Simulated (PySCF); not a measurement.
Computed with PySCF 2.14.0 with PBE-D3(BJ)/def2-TZVP // B3LYP-D3(BJ)/def2-SVP. Isolated molecules, 0 K electronic values unless said otherwise. One relaxed conformer stands for a flexible species; it need not be the lowest. Excitations are Tamm–Dancoff values on a coarser integration grid. The basis has no diffuse functions, so Rydberg states are missing or too high.

Reference species (SMILES): `[O]([Ga]([O]C)[O]C)C` (neutral, multiplicity 1).

```json
{
 "S1 excitation (TDA)": "4.62 eV",
 "T1 excitation (TDA)": "4.35 eV",
 "HOMO": "-6.23 eV"
}
```

Changed species: `C[O][GaH][O]C` (C–O–Ga–O torsion 0°, O–Ga–O–C torsion -180°) (1 of 3 OCH3 replaced by H; the reference has 0 of 3 OCH3 replaced by H).

Q: What does the change do to the S1 excitation (TDA), T1 excitation (TDA) and HOMO?

A: the S1 excitation (TDA) goes up by 0.58 eV, to 5.20 eV; the T1 excitation (TDA) increases by 0.20 eV, to 4.55 eV; the HOMO rises by 0.12 eV, to -6.11 eV.
